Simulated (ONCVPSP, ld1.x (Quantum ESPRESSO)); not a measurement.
**Pseudopotentials across the periodic table**

Generated with ld1.x 7.5 (TM, RRKJ, ultrasoft, PAW), atompaw 4.2 or ONCVPSP 4.0.1. The cutoff is in Ry: for ld1.x and atompaw files where the sum of valence levels is converged to 10 mRy in a Bessel basis, for ONCV files where the hardest occupied wave has 1 mHa per electron of residual kinetic energy. The error is the largest all-electron minus pseudo excitation energy over each file’s own four to seven test configurations (ionisations up to +4, promotions, holes and added fractions of an electron), all of which were solved. The labels leave out finer settings (local radius, basis sizes, second energies), which also bear on the numbers. Spin-polarised tests are not counted. The rows are a selection from randomly drawn settings: files with unsolved tests, undetermined cutoffs or missed reference levels are left out.

A true bound ghost makes a file unfit for plane-wave use even where its test errors are small: the radial tests pick states by their node count and pass the ghost by.

| element | potential | cutoff (Ry) | largest error (meV) | bound ghosts |
| --- | --- | --- | --- | --- |
| C | ONCV, PBEsol, scalar-relativistic, rc 1.30/1.90/2.10 (spd), local smoothed, core correction yes, reference 2s2 2p1, qcut 4.3/6.6/4.5, projectors 2/2/1 | 105 | +307 | none |
| Si | ONCV, LDA (Perdew-Zunger), scalar-relativistic, rc 1.25/1.05/1.05 (spd), local p, core correction yes, reference 3s2, qcut 6.3/6.5/8.9, projectors 2/0/2 | 39 | +1154 | s |
| S | ONCV, PBE, non-relativistic, rc 1.30/1.75 (sp), local smoothed, core correction no, reference 3s2 3p4, qcut 5.7/6.1, projectors 3/1 | 26 | +48 | s |
| Cu | ultrasoft, LDA (PZ), scalar-relativistic, rc 2.25/1.20/1.70 (spd), local smoothed, core correction yes, reference 3p6 3d10 4s1 4p0 | 60 | -337 | none |
| Cu | ONCV, PBE, fully relativistic, rc 0.95/0.80/0.80 (spd), local smoothed, core correction yes, reference 3s2 3p6 3d9 4s2, qcut 15.6/10/18.3, projectors 2/2/1 | 268 | +2.3 | none |
| Cm | ONCV, PBEsol, fully relativistic, rc 2.30/2.20/3.75/1.00 (spdf), local smoothed, core correction no, reference 5f7 6s2 6p6 6d1 7s1 7p1, qcut 5.8/7.9/3.8/10.8, projectors 3/2/2/1 | 353 | -11 | s, p3/2, p1/2, d3/2 |

Problem. Fill in the row for B: ONCV, PBEsol, non-relativistic, rc 1.30/2.80/2.25 (spd), local smoothed, core correction no, reference 2s1.75 2p1.25, qcut 5.2/4.3/4.5, projectors 2/2/2.

Solution. cutoff 23 Ry, largest error +280 meV, bound ghosts: none.

Problem. Fill in the row for F: ONCV, LDA (Perdew-Wang 92), scalar-relativistic, rc 0.65/1.35/1.10 (spd), local smoothed, core correction yes, reference 2s1 2p6, qcut 11.9/9.4/9.3, projectors 2/2/2.

Solution. cutoff 115 Ry, largest error +1423 meV, bound ghosts: none.

Problem. Fill in the row for In: ONCV, LDA (Perdew-Wang 92), scalar-relativistic, rc 1.60/1.45/1.60 (spd), local smoothed, core correction yes, reference 4s2 4p6 4d10 5s1.75 5p1.25, qcut 6.4/9.7/10.6, projectors 3/2/3.

Solution. cutoff 72 Ry, largest error -5.0 meV, bound ghosts: none.

Cost: 9 timed runs behind this took 2.8 to 13 s of wall time each (median 3.7 s), on one thread (processor not recorded).
